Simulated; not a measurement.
Basis-set extrapolation for C$_{3}$H$_{8}$BClFN (`CC(C)NB(F)Cl`) (PBE0-D4/def2-TZVP geometry, frozen core, the Gaussian-basis code of the program). Multiplicity 1, RHF reference.

```csv
,def2-TZVPP,def2-QZVPP
HF,-756.630258,-756.656510
MP2 correlation,-1.266749,-1.364538
CCSD(T) correlation,-1.373552,not run
```

Energies in hartree. Use E(X) = E(∞) + A·exp(−7.88·√X) for Hartree–Fock and E(X) = E(∞) + B·X^(−2.97) for correlation, with X = 3 and 4, and add CCSD(T) minus MP2 of the smaller set to the MP2 limit.

Problem. What is the CCSD(T) energy at the basis-set limit?

Solution. HF limit: -756.656510 + (-0.026252) × 0.13774 = -756.66013. MP2 limit: -1.364538 + (-0.097789) × 0.74074 = -1.43697. Higher-order term: -1.373552 − (-1.266749) = -0.10680. Total: -758.20390 hartree, 525.3 kJ/mol below CCSD(T)/def2-TZVPP.

Wall times of runs on this molecule (15 atoms): PBE0-D4/def2-TZVPP single point, 2.3 s; PBE0-D4/def2-TZVP relaxation, 20 s. They ran on one NVIDIA H100 GPU, with 2 threads of AMD EPYC 7R13. The hosts and some GPUs were shared, and the program was a development build.
